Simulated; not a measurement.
The geometry has C3v symmetry (within 0.05 Å) and had no frequency check at the DFT level, so a distortion to lower symmetry isn't ruled out.

Z-matrix (Å, degrees):
```
Al
N 1 1.8707
N 1 1.9312 2 109.66
H 3 1.0351 1 110.41 2 179.99
N 1 1.9312 2 109.66 3 119.99
H 5 1.0351 1 110.41 2 -179.99
N 1 1.9312 2 109.66 5 120.00
H 7 1.0351 1 110.41 2 180.00
Al 2 1.9348 1 110.93 3 60.00
H 9 1.5946 2 116.40 1 180.00
Al 2 1.9348 1 110.93 3 -180.00
H 11 1.5946 2 116.40 1 -180.00
Al 2 1.9349 1 110.93 3 -60.00
H 13 1.5946 2 116.43 1 180.00
Al 5 1.9457 6 105.97 1 -123.54
N 15 1.8943 5 102.71 6 177.27
H 16 1.0361 15 109.26 5 -178.73
H 15 1.5973 16 121.32 17 52.90
Al 3 1.9457 4 105.97 1 123.54
N 19 1.8943 3 102.71 4 -177.27
H 20 1.0361 19 109.26 3 178.73
H 19 1.5973 20 121.32 21 -52.90
Al 7 1.9458 8 105.98 1 -123.55
N 23 1.8943 7 102.71 8 177.27
H 24 1.0361 23 109.26 7 -178.73
H 23 1.5973 24 121.32 25 52.91
Al 7 1.9458 8 105.98 23 -112.90
N 27 1.8943 7 102.71 8 -177.27
H 28 1.0361 27 109.26 7 178.73
H 27 1.5973 28 121.32 29 -52.91
Al 5 1.9458 6 105.98 15 -112.92
N 31 1.8944 5 102.70 6 -177.28
H 32 1.0361 31 109.26 5 178.73
H 31 1.5973 32 121.33 33 -52.91
Al 3 1.9458 4 105.98 19 112.92
N 35 1.8944 3 102.70 4 177.28
H 36 1.0361 35 109.26 3 -178.73
H 35 1.5973 36 121.33 37 52.91
N 31 1.9661 34 106.44 5 115.08
H 39 1.0331 31 109.88 34 -50.19
H 39 1.0340 40 102.57 23 114.36
N 35 1.9661 38 106.44 3 -115.08
H 42 1.0331 35 109.88 38 50.19
H 42 1.0340 43 102.57 27 -114.36
N 15 1.9661 18 106.44 5 -115.09
H 45 1.0331 15 109.89 18 50.11
H 45 1.0340 46 102.57 19 -114.34
Al 16 1.9790 17 101.89 13 -117.04
H 48 1.6031 16 111.23 17 58.59
H 48 1.6171 49 120.01 16 124.55
Al 20 1.9790 21 101.89 13 117.04
H 51 1.6031 20 111.23 21 -58.59
H 51 1.6171 52 120.01 20 -124.55
Al 24 1.9790 25 101.88 11 -117.03
H 54 1.6031 24 111.26 25 58.62
H 54 1.6170 55 120.01 24 124.61
```
Charge 0, multiplicity 1.

Predict the HOMO–LUMO gap, LUMO and total energy from the program with PBE0-D3(BJ)/def2-SVP // PBE-D3(BJ)/def2-SVP.


HOMO–LUMO gap: 6.54 eV
LUMO: -0.64 eV
total energy: -105555.50 eV
